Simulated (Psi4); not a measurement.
F₄Zr, triplet, at a GFN2-xTB geometry (such geometries of metal compounds can be far from the true shape) (the triplet is an excited state: Zr(IV) is d⁰, and the ground state is a closed-shell singlet) (core potentials on Zr).

Here is a job for Psi4.
```
memory 2 GB

molecule mol {
0 3
Zr    0.000000   -0.000000   -0.000000
F     1.321673    0.546186   -1.300378
F     1.154487   -0.894620    1.266072
F    -1.370859   -0.649760   -1.197782
F    -1.105301    0.998193    1.232089
}

set {
  basis def2-svp
  reference uks
}

energy('pbe0')
print_variables()
```

### Question
Predict the dipole moment from PBE0/def2-SVP (Psi4).

### Answer
0.00 D

### Question
Give the <S^2> at the level PBE0/def2-SVP.

### Answer
2.010

These values belong to the state on which the SCF converged, which isn't shown to be the lowest triplet.

### Question
Roughly what does it cost on one core?

### Answer
about 30 core-seconds (a rough figure).
